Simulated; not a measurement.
Species: Mc. Configuration: [Rn] 5f14 6d10 7s2 7p3 (a chosen configuration; the ground configuration is not known).

Calculated with a radial shooting solver on a logarithmic mesh with Libxc functionals: scalar-relativistic Kohn-Sham, LDA (Slater exchange, VWN5 correlation), spin-polarised, spherical densities, point nucleus; open shells are filled with parallel spins first (spin-orbit coupling, left out, can overturn this in heavy ions); hard spherical wall at 2 bohr.

Energy parts (eV):
part                       energy
total                 -1376993.11
kinetic                1925912.83
electron-nucleus      -3776819.37
Hartree                 493073.73
exchange-correlation    -19160.30

Orbitals (lengths in bohr, moments of r in powers of bohr; r(max) is where P^2 peaks; r(90%) holds 90 % of the orbital's charge):
\begin{tabular}{lrrrrrr}
orbital & occ. & eigenvalue (eV) & r(max) & <r^4> & r(90%) & <r^2> \\ \hline
1s up & 1 & -208936.2 & 0.004776 & 5.039e-08 & 0.0177 & 0.0001248 \\
1s down & 1 & -208935.8 & 0.004776 & 5.039e-08 & 0.0177 & 0.0001248 \\
2s up & 1 & -43090.43 & 0.03212 & 6.014e-06 & 0.0616 & 0.001813 \\
2s down & 1 & -43090.20 & 0.03212 & 6.014e-06 & 0.0616 & 0.001813 \\
2p up & 3 & -31302.26 & 0.03071 & 8.062e-06 & 0.0662 & 0.001990 \\
2p down & 3 & -31301.97 & 0.03071 & 8.062e-06 & 0.0662 & 0.001990 \\
3s up & 1 & -11550.03 & 0.09388 & 0.0002175 & 0.151 & 0.01193 \\
3s down & 1 & -11549.80 & 0.09388 & 0.0002176 & 0.151 & 0.01193 \\
3p up & 3 & -8427.497 & 0.1043 & 0.0003492 & 0.170 & 0.01492 \\
3p down & 3 & -8427.261 & 0.1043 & 0.0003492 & 0.170 & 0.01492 \\
3d up & 5 & -6713.675 & 0.08667 & 0.0002851 & 0.162 & 0.01283 \\
3d down & 5 & -6713.452 & 0.08667 & 0.0002851 & 0.162 & 0.01283 \\
4s up & 1 & -3283.824 & 0.2087 & 0.004063 & 0.311 & 0.05338 \\
4s down & 1 & -3283.523 & 0.2087 & 0.004063 & 0.311 & 0.05338 \\
4p up & 3 & -2279.125 & 0.2379 & 0.007057 & 0.357 & 0.06995 \\
4p down & 3 & -2278.811 & 0.2379 & 0.007056 & 0.357 & 0.06995 \\
4d up & 5 & -1628.693 & 0.2410 & 0.008619 & 0.377 & 0.07562 \\
4d down & 5 & -1628.367 & 0.2410 & 0.008617 & 0.377 & 0.07561 \\
4f up & 7 & -1037.954 & 0.2024 & 0.007708 & 0.369 & 0.06790 \\
4f down & 7 & -1037.643 & 0.2024 & 0.007706 & 0.368 & 0.06789 \\
5s up & 1 & -818.0896 & 0.4148 & 0.05779 & 0.601 & 0.2043 \\
5s down & 1 & -817.5607 & 0.4148 & 0.05778 & 0.601 & 0.2042 \\
5p up & 3 & -482.9189 & 0.4829 & 0.1130 & 0.711 & 0.2835 \\
5p down & 3 & -482.3805 & 0.4829 & 0.1128 & 0.711 & 0.2834 \\
5d up & 5 & -244.8932 & 0.5313 & 0.1954 & 0.818 & 0.3651 \\
5d down & 5 & -244.2685 & 0.5312 & 0.1950 & 0.817 & 0.3648 \\
6s up & 1 & -105.1044 & 0.8226 & 0.9815 & 1.23 & 0.8478 \\
6s down & 1 & -104.0450 & 0.8227 & 0.9798 & 1.23 & 0.8473 \\
5f up & 7 & -30.5745 & 0.5839 & 0.4501 & 1.02 & 0.5278 \\
5f down & 7 & -29.8021 & 0.5834 & 0.4477 & 1.02 & 0.5266 \\
6p up & 3 & -16.0141 & 1.019 & 1.962 & 1.47 & 1.232 \\
6p down & 3 & -14.9023 & 1.019 & 1.951 & 1.46 & 1.229 \\
6d up & 5 & 54.3719 & 1.222 & 2.926 & 1.59 & 1.540 \\
6d down & 5 & 55.6622 & 1.218 & 2.905 & 1.59 & 1.534 \\
7s up & 1 & 88.6464 & 1.460 & 4.025 & 1.69 & 1.794 \\
7s down & 1 & 90.5226 & 1.458 & 4.006 & 1.69 & 1.789 \\
6f up & 0 & 129.2474 & 1.395 & 3.708 & 1.67 & 1.728 \\
6f down & 0 & 130.8142 & 1.391 & 3.684 & 1.67 & 1.722 \\
7p up & 3 & 158.5492 & 1.557 & 4.136 & 1.73 & 1.763 \\
7p down & 0 & 160.6603 & 1.556 & 4.132 & 1.73 & 1.763 \\
7d up & 0 & 235.6533 & 1.617 & 3.961 & 1.75 & 1.680 \\
7d down & 0 & 237.6075 & 1.616 & 3.973 & 1.75 & 1.684 \\
\end{tabular}

The highest occupied level is 7p up at 158.55 eV. The configuration is held as typed, so some empty levels lie below it. Spin moment in Bohr magnetons: 3. The density falls to 0.001 e/bohr^3 at r = 1.98 bohr. Summed over all electrons, <r^2> = 48.95 bohr^2, which gives a Langevin (diamagnetic) susceptibility term of -38.8 x 10^-6 cm^3/mol.

Timing: the calculation behind this took 0.44 s (wall time) on one thread (processor not recorded).
